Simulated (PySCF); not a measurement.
Identify the unknown among the candidates.

All candidates are C7H9F3O.

- Dipole: 1.81 D [PBE0/pcSseg-1]
- Rotational structure: rotational constants A, B, C: 1.379, 0.961, 0.801 GHz [GFN2-xTB]
- 13C NMR: chemical shifts (computed TMS as zero) by class: 148.6 (1 C), 145.5 (1 C), 134.3 (1 C), 131.3 (1 C), 120.1 (1 C), 80.5 (1 C), 61.5 (1 C) ppm [GIAO PBE0/pcSseg-1]
- NMR, other nuclei: isotropic shieldings of nuclei other than C and H, by class: 307 (1 O), 257 (3 F) ppm [GIAO PBE0/pcSseg-1]
- 1H NMR: chemical shifts (computed TMS as zero) by class: 6.75 (1 H), 6.14 (1 H), 5.80 (1 H), 5.54 (1 H), 5.41 (1 H), 4.35 (1 H), 3.83 (3 H) ppm [GIAO PBE0/pcSseg-1]

The electronic properties come from PySCF, for the isolated species, density fitting. Levels stand in brackets. Isolated species at its GFN2-xTB geometry (one conformer only). NMR values are class means; diastereotopic atoms form classes of their own.

Question: Which candidate is it?
A. `CO[C@@H]1C/C(=C/C(F)F)[C@@H]1F`
B. `C=CC(=C)[C@H](OC)C(F)(F)F`
C. `C=CC/C(=C\C(F)(F)F)CO`

Answer: B. It is `C=CC(=C)[C@H](OC)C(F)(F)F`. Numbering: `[CH2:1]=[CH:2][C:3](=[CH2:4])[C@H:5]([O:6][CH3:7])[C:8]([F:9])([F:10])[F:11]`. Its formula, C7H9F3O, gives 2 degrees of unsaturation: 0 rings and 2 π bonds in the structure found. 7 carbons fall into 7 classes; from least to most shielded: fully substituted alkene carbon [C3] (148.6 ppm), alkene CH carbon [C2] (145.5 ppm), CF3 carbon [C8] (134.3 ppm), terminal =CH2 carbon [C4] (131.3 ppm), terminal =CH2 carbon [C1] (120.1 ppm), sp3 carbon bound to oxygen [C5] (80.5 ppm), methoxy carbon [C7] (61.5 ppm). Hydrogen classes from least to most shielded: 1 H on an alkene CH carbon, C2 (6.75 ppm), 1 H on a terminal =CH2 carbon, C4 (6.14 ppm), 1 H on a terminal =CH2 carbon, C4 (5.80 ppm), 1 H on a terminal =CH2 carbon, C1 (5.54 ppm), 1 H on a terminal =CH2 carbon, C1 (5.41 ppm), 1 H on an sp3 carbon bound to oxygen, C5 (4.35 ppm), 3 H on a methoxy carbon, C7 (3.83 ppm, a mean of values up to 0.7 ppm apart in this geometry). The other shieldings belong to: 307 ppm, ether oxygen [O6]; 257 ppm, fluorine of a CF3 group [F9/F10/F11]. The optimised geometry has point group C1 and is an asymmetric top.

The others, at the same levels:
- `CO[C@@H]1C/C(=C/C(F)F)[C@@H]1F` fails: its computed 13C shifts are 156.6 (1 C), 134.8 (1 C), 118.2 (1 C), 92.9 (1 C), 77.5 (1 C), 61.1 (1 C), 36.0 (1 C) ppm, 1H shifts are 6.98 (1 H), 6.17 (1 H), 5.59 (1 H), 3.95 (1 H), 3.71 (3 H), 2.90 (1 H), 2.87 (1 H) ppm and rotational constant A is 2.495 GHz (against 1.379 GHz).
- `C=CC/C(=C\C(F)(F)F)CO` fails: its computed 13C shifts are 168.0 (1 C), 140.8 (1 C), 133.8 (1 C), 127.2 (1 C), 119.4 (1 C), 70.1 (1 C), 40.9 (1 C) ppm, 1H shifts are 6.08 (1 H), 6.00 (1 H), 5.78 (1 H), 5.51 (1 H), 4.55 (2 H), 3.15 (2 H), 0.42 (1 H) ppm and rotational constant A is 1.167 GHz (against 1.379 GHz).

Each candidate is one conformer, not necessarily the lowest. The conformers computed, where there is a choice (atom-mapped SMILES and torsion angles):
- `[CH2:1]=[CH:2][C:3](=[CH2:4])[C@H:5]([O:6][CH3:7])[C:8]([F:9])([F:10])[F:11]`: C1–C2–C3–C4 174°, C2–C3–C5–O6 -147°, C3–C5–O6–C7 168°, C3–C5–C8–F9 76°
- `[CH3:1][O:2][C@@H:3]1[CH2:4]/[C:5](=[CH:6]/[CH:7]([F:8])[F:9])[C@@H:10]1[F:11]`: C1–O2–C3–C4 180°, C5–C6–C7–F8 -87°

The conformers of `C=CC/C(=C\C(F)(F)F)CO` aren't listed.

Time and hardware: 3 timed runs behind this (PBE0/pcSseg-1 NMR shielding; inputs of 20 atoms) took 43 to 49 s of wall time each, on one thread of Arm Neoverse V2 (where recorded). Some hosts were shared with other jobs, which can slow a run.
